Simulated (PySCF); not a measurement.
A side-by-side comparison of computed properties.

First species: C5H10O3.
SMILES: `COCOCC(C)=O`

Second species: C₃H₆O₅S.
Bonds: C1–S2, S2–O3 (double), S2–O4 (double), S2–O5, O5–C6, C6–C7, C7–O8 (double), C7–O9. Hydrogens: H10, H11, H12 on C1; H13, H14 on C6; H15 on O9.

Levels: PBE0/def2-SVPD for dipole moment, HOMO energy, LUMO energy, HOMO–LUMO gap, static isotropic polarisability and electronic spatial extent ⟨r²⟩ about the centre of nuclear charge; TDDFT PBE0/def2-SVPD for lowest singlet excitation; TDA PBE0/def2-SVPD for lowest triplet excitation (Tamm–Dancoff); GFN2-xTB for rotational constant A and rotational constant C. Geometries: GFN2-xTB. Each structure is a single optimised conformer of the isolated species, non-relativistic unless stated. Electronic properties by PySCF.

The conformers computed, where there is a choice (atom-mapped SMILES and torsion angles):
- `[CH3:1][O:2][CH2:3][O:4][CH2:5][C:6]([CH3:7])=[O:8]`: C1–O2–C3–O4 -67°, O2–C3–O4–C5 -66°, C3–O4–C5–C6 172°, O4–C5–C6–C7 4°
- `[CH3:1][S:2](=[O:3])(=[O:4])[O:5][CH2:6][C:7](=[O:8])[OH:9]`: C1–S2–O5–C6 -125°, S2–O5–C6–C7 53°, O5–C6–C7–O8 -154°, H–O9–C7–C6 -179°

Values for the first species:

```
Dipole moment                                                     : 3.16 D
HOMO energy                                                       : -7.41 eV
LUMO energy                                                       : -0.73 eV
HOMO–LUMO gap                                                     : 6.68 eV
Lowest singlet excitation                                         : 4.39 eV
Lowest triplet excitation (Tamm–Dancoff)                          : 3.82 eV
Static isotropic polarisability                                   : 73.8 au
Electronic spatial extent ⟨r²⟩ about the centre of nuclear charge : 1294 bohr²
Rotational constant A                                             : 4.144 GHz
Rotational constant C                                             : 0.956 GHz
```

**Question.** Estimate the same properties for the second species, and the change in each.

**Answer.** 
```
                                                         property       first      second  second less first
                                                    dipole moment      3.16 D      4.45 D            +1.29 D
                                                      HOMO energy    -7.41 eV    -8.50 eV           -1.09 eV
                                                      LUMO energy    -0.73 eV    -0.36 eV           +0.37 eV
                                                    HOMO–LUMO gap     6.68 eV     8.14 eV           +1.46 eV
                                        lowest singlet excitation     4.39 eV     5.89 eV           +1.50 eV
                         lowest triplet excitation (Tamm–Dancoff)     3.82 eV     5.35 eV           +1.53 eV
                                  static isotropic polarisability     73.8 au     72.2 au            -1.6 au
electronic spatial extent ⟨r²⟩ about the centre of nuclear charge  1294 bohr²  1226 bohr²          -68 bohr²
                                            rotational constant A   4.144 GHz   2.816 GHz         -1.328 GHz
                                            rotational constant C   0.956 GHz   1.018 GHz         +0.062 GHz
```

On the first: In atomic units the dipole is 1.24 e·bohr (1 au = 2.5417 D). The polarisability is 10.94 Å³ as a volume (1 au = 0.148185 Å³), or 1.15 au for each of the 64 electrons.

On the second: S1 lies 2.25 eV below the HOMO–LUMO gap; its leading configuration is HOMO→LUMO, weight 0.92. The vertical singlet–triplet gap S1 − T1 is 0.54 eV (TDDFT singlet less Tamm–Dancoff triplet; S1: HOMO→LUMO, weight 0.92; T1: HOMO→LUMO, weight 0.91).

Timing: of two timed runs behind this (TDDFT PBE0/def2-SVPD; inputs of 15 to 18 atoms), the shorter needed 77 s of wall time and the longer 1.8 min, on one thread of Arm Neoverse N1. The hosts were shared, so the times are rough.
